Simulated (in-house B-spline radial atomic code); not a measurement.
Ti²⁺: [Ne] 3s2 3p5 3d2 4p1 (an excited or competing configuration)

Computed with a radial B-spline atomic code at the basis-set limit: non-relativistic SCAN, spin-polarised, spherical fractional occupations, point nucleus.

Effective charges: Z_r = [3n² - l(l+1)]/(2<r>) from the radius, Z_e = n√(-2ε) from the energy, and Slater's rules. Values are occupation-weighted means over spin.

```json
{"shell": "1s", "electrons": "2", "ε (eV)": "-4884.9", "<r> (bohr)": "0.07019", "Z_r": "21.37", "Z_e": "18.95", "Slater": "21.70"}
{"shell": "2s", "electrons": "2", "ε (eV)": "-565.14", "<r> (bohr)": "0.3264", "Z_r": "18.38", "Z_e": "12.89", "Slater": "17.85"}
{"shell": "2p", "electrons": "6", "ε (eV)": "-475.38", "<r> (bohr)": "0.2902", "Z_r": "17.23", "Z_e": "11.82", "Slater": "17.85"}
{"shell": "3s", "electrons": "2", "ε (eV)": "-88.035", "<r> (bohr)": "0.999", "Z_r": "13.51", "Z_e": "7.63", "Slater": "11.10"}
{"shell": "3p", "electrons": "5", "ε (eV)": "-64.02", "<r> (bohr)": "1.057", "Z_r": "11.82", "Z_e": "6.51", "Slater": "11.10"}
{"shell": "3d", "electrons": "2", "ε (eV)": "-28.251", "<r> (bohr)": "1.261", "Z_r": "8.33", "Z_e": "4.32", "Slater": "4.65"}
{"shell": "4p", "electrons": "1", "ε (eV)": "-15.404", "<r> (bohr)": "3.194", "Z_r": "7.20", "Z_e": "4.26", "Slater": "4.35"}
```

The least bound orbital is 4p up at -15.4 eV, and it is also the most diffuse (<r> = 3.194 bohr).

Time and hardware: the run behind this took 0.17 s (wall time) on one thread (processor not recorded).
